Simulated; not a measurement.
Series: H-ended zinc-blende AlAs [110] rods of face-fused cages. Isolated molecules, 0 K electronic values unless said otherwise. Each species was relaxed from one start; no search for lower structures was made at this level.

Computed with PBE-D3(BJ)/def2-SVP.

```json
[
 {"species": "Al7As7H20 rod of 2 cages", "vertical ionisation energy (Delta-SCF) (eV)": "…", "LUMO (eV)": "-2.42", "dipole moment (D)": "12.12", "HOMO (eV)": "-5.89"},
 {"species": "Al11As11H28 rod of 4 cages", "vertical ionisation energy (Delta-SCF) (eV)": "7.06", "LUMO (eV)": "…", "dipole moment (D)": "23.81", "HOMO (eV)": "-5.39"},
 {"species": "Al15As15H36 rod of 6 cages", "vertical ionisation energy (Delta-SCF) (eV)": "6.58", "LUMO (eV)": "-3.30", "dipole moment (D)": "36.94", "HOMO (eV)": "…"},
 {"species": "Al19As19H44 rod of 8 cages", "vertical ionisation energy (Delta-SCF) (eV)": "6.24", "LUMO (eV)": "-3.55", "dipole moment (D)": "51.21", "HOMO (eV)": "…"}
]
```

Q: Complete the blanks.

A: 
- Al7As7H20 rod of 2 cages, vertical ionisation energy (Delta-SCF) (eV): 7.77
- Al11As11H28 rod of 4 cages, LUMO (eV): -2.97
- Al15As15H36 rod of 6 cages, HOMO (eV): -5.05
- Al19As19H44 rod of 8 cages, HOMO (eV): -4.79
